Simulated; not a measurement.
Hf69+, 3 electrons, occupied as 2s1 3s2 (not the ground configuration).

All-electron calculation, Dirac Kohn-Sham, PBE, spin-unpolarised, spherical densities, finite nucleus; Fermi nuclear charge, rms radius 5.347 fm. Program: a radial shooting solver on a logarithmic mesh with Libxc functionals.

Energy parts (eV):
total: -35876.53
kinetic: 42915.99
electron-nucleus: -79257.76
Hartree: 806.72
exchange-correlation: -341.48

Orbitals (lengths in bohr, moments of r in powers of bohr):
orbital  occ.  eigenvalue (eV)      <r>
2s1/2       1        -18935.93  0.07458
3s1/2       2        -8113.706   0.1740

The highest occupied level is 3s1/2 at -8113.7 eV. The electron density at the nucleus is 1.312e+05 e/bohr^3. Summed over all electrons, <r^2> = 0.07587 bohr^2, which gives a Langevin (diamagnetic) susceptibility term of -0.0601 x 10^-6 cm^3/mol. The density falls to 0.001 e/bohr^3 at r = 0.49 bohr.

Timing: the calculation behind this took 0.02 s of wall time on one thread of Intel Xeon Platinum 8488C. The host was shared with other jobs.
